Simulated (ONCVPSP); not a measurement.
Building the ONCV potential for erbium (PBE, fully relativistic).

- Element: erbium (Er)
- Generator: ONCVPSP 4.0.1
- Type: optimised norm-conserving Vanderbilt (ONCV)
- Functional: PBE
- Relativity: fully relativistic
- Frozen core: [Kr] 4d10
- Valence charge: 22
- Reference configuration: 4f12 5s2 5p6 6s2
- Partial waves: 5s+6s: rc 1.95 bohr, ncon 4, nbas 8, qcut 6.6 1/bohr, 2 projectors; 5p: rc 1.50 bohr, ncon 4, nbas 8, qcut 5.9 1/bohr, 3 projectors, debl 2.3 Ha; d scattering state at 0.14 Ha: rc 1.70 bohr, ncon 4, nbas 8, qcut 5 1/bohr, 2 projectors, debl 2.7 Ha; 4f: rc 1.30 bohr, ncon 5, nbas 10, qcut 14.1 1/bohr, local
- Local potential: the f channel
- Core correction: polynomial model core, fcfact 0.7

Open shells are filled in proportion to 2j + 1.

Problem. Does the generator finish with these settings?

Solution. No. ONCVPSP 4.0.1 stopped with "oncvpsp_r: lschvkbb convergence ERROR, n= 4 l= 3": the bound-state solver with the separable projectors failed.

The ONCVPSP run behind this lasted 5.8 s of wall time on one thread (processor not recorded).
